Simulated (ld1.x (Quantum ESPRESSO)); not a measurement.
# Which change was made? (Po, TM)

```
Element                 : Po
Generator               : ld1.x (Quantum ESPRESSO) 7.5
Type                    : norm-conserving Troullier–Martins (Kleinman–Bylander form)
Functional              : BLYP
Relativity              : scalar-relativistic
Frozen core             : [Xe] 4f14
Valence charge          : 16
Reference configuration : 5d10 6s2 6p2 (charge +2)
Partial waves           : 6s (bound): rc 1.65 bohr; 6p (bound): rc 2.30 bohr; 5d (bound): rc 1.45 bohr
Local potential         : the d channel
Core correction         : a·sin(br)/r model core inside 1.30 bohr
```

Cutoffs, loose and tight: the cutoffs (Ry, on a coarse ladder) from which the occupation-weighted sum of valence levels, in a spherical-Bessel basis at the reference potential, stays within 10 and 1 mRy of its value at 400 Ry. They do not see the model core or the augmentation charge, which bear on the density cutoff. Test errors are all-electron minus pseudo excitation energies from the reference, over the configurations 5d10 6s2 6p4; 5d10 6s2 6p3; 5d10 6s2 6p1; 5d10 6s1 6p4; 5d10 6s2 6p4.3; 5d10 6s0 6p6; 5d10 6s1 6p5; variants that change the core or the reference have their own tests.

The base gives: outcome: generated; cutoff, loose: 60 Ry; cutoff, tight: 100 Ry; bound ghosts: s, p; largest test error (meV): -32.

**Question.** After one change the result is: outcome: generated; cutoff, loose: 60 Ry; cutoff, tight: 100 Ry; bound ghosts: s, p; largest test error (meV): -18. Which change was it?
A. all radii but the core radius scaled by about 1.39 (s 2.28, p 3.20, d 2.02 bohr)
B. all radii but the core radius scaled by about 1.05 (s 1.74, p 2.42, d 1.52 bohr)
C. all radii but the core radius scaled by about 1.20 (s 1.98, p 2.76, d 1.74 bohr)

**Answer.** C. The others give: all radii but the core radius scaled by about 1.39 (s 2.28, p 3.20, d 2.02 bohr) → outcome: generated; cutoff, loose: 55 Ry; cutoff, tight: 90 Ry; bound ghosts: s, p; largest test error (meV): -60 | all radii but the core radius scaled by about 1.05 (s 1.74, p 2.42, d 1.52 bohr) → outcome: generated; cutoff, loose: 60 Ry; cutoff, tight: 100 Ry; bound ghosts: s, p; largest test error (meV): -25.

Timing: 4 timed runs behind this needed 2.2 to 3.6 s of wall time each, on one thread (processor not recorded).
